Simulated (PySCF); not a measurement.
Species: C₅H₁₅P₂ (charge +1).
Geometry (PBE0-D3(BJ)/def2-SVP, Å), atoms numbered from 1 in this order:
```
atom  x, y, z in Å
C1    -1.7639    1.7178   -0.7373
C2    -1.6488    0.5918    0.2822
P3    -0.1268   -0.3844    0.1666
C4    -0.1888   -1.7170    1.3722
C5     0.0256   -1.0905   -1.4820
C6     1.3105    0.6551    0.5064
P7     2.9319   -0.2990    0.3366
H8    -1.7685    1.3417   -1.7707
H9    -0.9535    2.4545   -0.6377
H10   -2.7100    2.2549   -0.5832
H11   -1.6889    0.9745    1.3164
H12   -2.4795   -0.1281    0.1837
H13    0.7443   -2.2981    1.3293
H14   -0.3113   -1.2999    2.3824
H15   -1.0414   -2.3751    1.1489
H16    0.8947   -1.7649   -1.5149
H17   -0.8808   -1.6653   -1.7237
H18    0.1584   -0.2939   -2.2280
H19    1.2157    0.9898    1.5532
H20    1.2623    1.5499   -0.1332
H21    3.7503    0.7415    0.8585
H22    3.1743    0.0447   -1.0257
```

All values: PBE0/pcSseg-1 and wB97X-D/def2-SVPD (PySCF, non-relativistic), on one gas-phase PBE0-D3(BJ)/def2-SVP geometry that isn't relaxed in the solvent. The solvent is an IEF-PCM continuum (van der Waals radii × 1.2). The model holds no explicit solvent molecules, cavitation or dispersion.

Gas phase at PBE0/pcSseg-1: HOMO -11.46 eV, LUMO -3.74 eV.

Q: What does the continuum do to the energy and the frontier levels at PBE0/pcSseg-1 in chloroform and dimethylsulfoxide?

A: 
```json
{"solvent": "chloroform", "ε": "4.711", "E(solvent) − E(gas) (kJ/mol)": "-175.97", "polarisation term (kJ/mol)": "-178.80", "distortion of the solute (kJ/mol)": "2.83", "HOMO (eV)": "-8.44", "LUMO (eV)": "-0.56"}
{"solvent": "dimethylsulfoxide", "ε": "46.83", "E(solvent) − E(gas) (kJ/mol)": "-220.75", "polarisation term (kJ/mol)": "-226.60", "distortion of the solute (kJ/mol)": "5.85", "HOMO (eV)": "-7.76", "LUMO (eV)": "0.20"}
```

The first energy column is the sum of the next two and covers electrostatics alone. From chloroform to dimethylsulfoxide the lowering changes by a factor 1.25, Born's factor 1 − 1/ε by 1.24 and ε itself by 9.9.

Q: Which radius a makes Born's formula ΔE = −(q²/2a)(1 − 1/ε) give the value in dimethylsulfoxide?

A: a = q²(1 − 1/ε)/(2|ΔE|) = 3.08 Å, with q = +1 e and |ΔE| = 0.0841 Eh; the farthest nucleus lies 3.93 Å from the centroid of the nuclei. The formula assumes a point charge at the centre of a sphere.

Q: Which Hirshfeld charges (PBE0/pcSseg-1) respond most in chloroform (means over atoms taken as equivalent)?

A: 
| atoms | environment | gas (e) | solvent (e) | change |
| --- | --- | --- | --- | --- |
| P7 | phosphine phosphorus | +0.140 | +0.120 | -0.020 |
| P3 | phosphonium phosphorus | +0.471 | +0.485 | +0.014 |
| C6 | sp3 carbon bound to phosphorus | -0.138 | -0.131 | +0.007 |
| H19/H20 | methylene hydrogen | +0.069 | +0.074 | +0.005 |
| H21/H22 | P–H hydrogen | +0.015 | +0.011 | -0.004 |
| C2 | sp3 carbon bound to phosphorus | -0.081 | -0.077 | +0.004 |
| H8/H9/H10 | methyl hydrogen | +0.061 | +0.057 | -0.004 |
| H11/H12 | methylene hydrogen | +0.071 | +0.074 | +0.003 |
| C1 | methyl carbon | -0.097 | -0.099 | -0.002 |
| C4/C5 | sp3 carbon bound to phosphorus | -0.128 | -0.127 | +0.001 |
| H13 (×6) | methyl hydrogen | +0.078 | +0.078 | 0.000 |

Gas phase at wB97X-D/def2-SVPD: HOMO -13.29 eV, LUMO -2.04 eV.

Q: What does the continuum do to the energy and the frontier levels at wB97X-D/def2-SVPD in chloroform?

A: 
```
   solvent      ε  E(solvent) − E(gas) (kJ/mol)  polarisation term (kJ/mol)  distortion of the solute (kJ/mol)  HOMO (eV)  LUMO (eV)
chloroform  4.711                       -174.26                     -177.74                               3.48     -10.28       1.05
```

Q: How does the static polarisability (wB97X-D/def2-SVPD, frozen core, with the continuum's full static response) change?

A: 
| medium | isotropic (au) | principal values (au) | ⟨r²⟩ of the electrons (bohr²) |
| --- | --- | --- | --- |
| gas | 103.1 | 93.4, 98.2, 117.6 | 1399.0 |
| chloroform | 131.4 | 121.7, 126.4, 146.1 | 1402.3 |

The isotropic value in chloroform is 1.27 times the gas-phase one; no cavity-field correction is applied. ⟨r²⟩ is taken about the centre of nuclear charge.

Note: wB97X-D ran without an empirical dispersion term, which enters the total energy and its gradient alone.

Wall-clock times with 22 atoms in the input: PBE0/pcSseg-1 NMR shielding (3 runs), 28 to 30 s each; TDDFT wB97X-D/def2-SVPD (2 runs), 52 s to 2.9 min each. They ran on one thread of Arm Neoverse V2. Each time covers all that its run computed. The hosts were shared with other jobs.
